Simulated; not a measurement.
Values are calculated unless marked as measured or tabulated.
Ionisation ladder of platinum, from Pt I to Pt XXII. Each ion is in the ground configuration listed by NIST, and IE = E(next ion) - E(this ion). Code: a radial shooting solver on a logarithmic mesh with Libxc functionals. Model: scalar-relativistic Kohn-Sham, PBE, spin-unpolarised, spherical densities, point nucleus.

species            configuration  E (hartree)  IE, Delta-SCF (eV)  -e(HOMO) (eV)  HOMO  <r> HOMO (bohr)  IE, NIST (eV)       kind  error (eV)
Pt I           [Xe] 4f14 5d9 6s1  -18413.5159               9.194          5.659    6s             2.93          8.959       exp.      +0.235
Pt II              [Xe] 4f14 5d9  -18413.1780              19.966         14.304    5d             1.65           18.6       exp.      +1.406
Pt III             [Xe] 4f14 5d8  -18412.4442              32.217         25.878    5d             1.56             29     theory      +3.217
Pt IV              [Xe] 4f14 5d7  -18411.2603              45.653         38.765    5d             1.49             43     theory      +2.653
Pt V               [Xe] 4f14 5d6  -18409.5826              60.081         52.729    5d             1.43             56     theory      +4.081
Pt VI              [Xe] 4f14 5d5  -18407.3746              75.369         67.612    5d             1.38             75     theory      +0.369
Pt VII             [Xe] 4f14 5d4  -18404.6049              91.418         83.302    5d             1.34             91     theory      +0.418
Pt VIII            [Xe] 4f14 5d3  -18401.2453              108.15         99.712    5d             1.30            109     theory        -0.8
Pt IX              [Xe] 4f14 5d2  -18397.2708              125.51         116.77    5d             1.27            126     theory        -0.5
Pt X               [Xe] 4f14 5d1  -18392.6584              143.44         134.43    5d             1.24            145  semi-emp.        -1.5
Pt XI                  [Xe] 4f14  -18387.3872              224.73         214.01    5p             1.02            220  semi-emp.        +4.3
Pt XII    [Kr] 4d10 4f14 5s2 5p5  -18379.1287              246.70         235.80    5p             1.01            245     theory        +1.7
Pt XIII   [Kr] 4d10 4f14 5s2 5p4  -18370.0626              269.05         257.98    5p            0.993            269     theory        0.0
Pt XIV    [Kr] 4d10 4f14 5s2 5p3  -18360.1752              291.75         280.52    5p            0.980            293     theory        -1.3
Pt XV     [Kr] 4d10 4f14 5s2 5p2  -18349.4536              314.78         303.40    5p            0.968            332     theory       -17.2
Pt XVI    [Kr] 4d10 4f14 5s2 5p1  -18337.8858              338.12         326.59    5p            0.956            358     theory       -19.9
Pt XVII       [Kr] 4d10 4f14 5s2  -18325.4601              418.00         397.88    4f            0.491            392     theory       +26.0
Pt XVIII      [Kr] 4d10 4f13 5s2  -18310.0990              459.21         436.13    5s            0.854            445     theory       +14.2
Pt XIX        [Kr] 4d10 4f12 5s2  -18293.2232              480.17         467.02    5s            0.841            479     theory        +1.2
Pt XX         [Kr] 4d10 4f12 5s1  -18275.5774              507.15         493.85    5s            0.833            507     theory        +0.1
Pt XXI            [Kr] 4d10 4f12  -18256.9400              565.80         543.69    4f            0.467            550     theory       +15.8
Pt XXII           [Kr] 4d10 4f11  -18236.1474              610.97         588.25    4f            0.458            610     theory        +1.0

Reference values: NIST Atomic Spectra Database (exp. = measured, semi-emp. = semi-empirical, theory = theoretical value adopted there). Errors are taken from the NIST values before rounding. The ionisation energy per charge of the ion left behind rises most, in proportion, at Pt XI ([Xe] 4f14), from 14.344 to 20.430 eV. Against the entries that are not theoretical the mean signed error is +2.8 % and the largest +7.6 %. Spin polarisation and multiplet splitting are left out, so open shells lie too high by an amount that depends on their filling. Spin-orbit splitting is averaged out at the scalar-relativistic level.

Beside tabulated values, note that spin-unpolarised runs miss the spin-polarisation part of the exchange energy of open shells.

Cost: 23 timed runs behind this took 0.13 to 0.18 s of wall time each (median 0.16 s), on one thread (processor not recorded).
